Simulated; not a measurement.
## Ligand exchange: C2H4ClI + HF → C2H4FI + HCl

Species: C2H4ClI `CC(Cl)I`, singlet; HF (hydrogen fluoride), singlet; C2H4FI `CC(F)I`, singlet; HCl (hydrogen chloride), singlet. The partners trade Cl for F: C–Cl and H–F bonds give way to C–F and H–Cl.

Shapes, held fixed at every level: PBE0-D4/def2-TZVP. Programs: an electronic-structure code. The zero-point and thermal change to 298 K, harmonic and unscaled (PBE0-D4/def2-TZVP), is -3.9 kJ/mol.

(1) Estimate ΔH(298 K) of this reaction.

Results:

(1) The highest level, CCSD(T)/def2-TZVPP, gives ΔH(298 K) = +6.1 kJ/mol; the levels span -12.2 to +6.1. They disagree on the sign: 4 of 8 are positive. The column of differences is taken from that level and isn't an error. No measured value is set beside it here. For atoms past krypton def2 sets carry core potentials with scalar relativity. Correlated rows may include outer-core shells of I, which these sets cover unevenly. Core time is wall time times threads, on shared x86 and Arm servers, and rough.

| level | kind | ΔH(298 K) (kJ/mol) | less CCSD(T)/def2-TZVPP | core time (sum over the molecules) |
| --- | --- | --- | --- | --- |
| SPW92/def2-TZVPP | LDA | -2.7 | -8.8 | 7.7 s |
| PBE0-D4/def2-TZVPP | global hybrid | +3.4 | -2.7 | 17 s |
| r2SCAN0-D4/def2-TZVPP | global hybrid | -0.8 | -6.9 | 32 s |
| wB97X-V/def2-TZVPP | range-separated hybrid | -3.0 | -9.1 | 48 s |
| B2PLYP/def2-TZVPP | double hybrid | +0.3 | -5.8 | 33 s |
| CCSD/def2-SVP | coupled cluster or CI | -12.2 | -18.3 | – |
| CCSD/def2-TZVPP | coupled cluster or CI | +3.0 | -3.1 | – |
| CCSD(T)/def2-TZVPP | coupled cluster or CI | +6.1 | 0.0 | 13 min |

Cost: 32 timed runs behind this (inputs of 2 to 8 atoms) needed 0.1 s to 3.1 min of wall time each (median 1.4 s), on 2 to 4 threads (processor not recorded). Of these: PBE0-D4/def2-TZVPP single point (4 runs), 0.15 to 3.4 s each; r2SCAN0-D4/def2-TZVPP single point (4 runs), 0.45 to 6.5 s each; wB97X-V/def2-TZVPP single point (4 runs), 0.4 to 10 s each; CCSD(T)/def2-TZVPP single point (4 runs), 0.25 s to 3.1 min each. This isn't a like-for-like benchmark. The program was a development build.
